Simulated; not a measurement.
Co24+, configuration 1s1 2s1 2p1 (not the ground configuration).

Calculated with a radial shooting solver on a logarithmic mesh with Libxc functionals: Dirac Kohn-Sham, PBE, spin-unpolarised, spherical densities, point nucleus; open shells fill j = l - 1/2 first.

Energy parts (hartree):
| part | energy |
|---|---|
| total | -535.22740 |
| kinetic | 546.55765 |
| electron-nucleus | -1098.87493 |
| Hartree | 29.17645 |
| exchange-correlation | -12.08657 |

Orbitals (lengths in bohr, moments of r in powers of bohr; <r^-3> diverges for s and p1/2):
1s1/2: occ. 1; eigenvalue (hartree) -348.3040; <r^4> 0.00004226
2s1/2: occ. 1; eigenvalue (hartree) -81.24889; <r^4> 0.005981
2p1/2: occ. 1; eigenvalue (hartree) -79.74794; <r^4> 0.003668
2p3/2: occ. 0; eigenvalue (hartree) -78.95164; <r^4> 0.003823; <r^-3> 748.3

The highest occupied level is 2p1/2 at -2170.1 eV. Summed over all electrons, <r^2> = 0.1082 bohr^2, which gives a Langevin (diamagnetic) susceptibility term of -0.0857 x 10^-6 cm^3/mol. The density falls to 0.001 e/bohr^3 at r = 0.69 bohr.

Time and hardware: the calculation behind this took 0.04 s on one thread (processor not recorded).
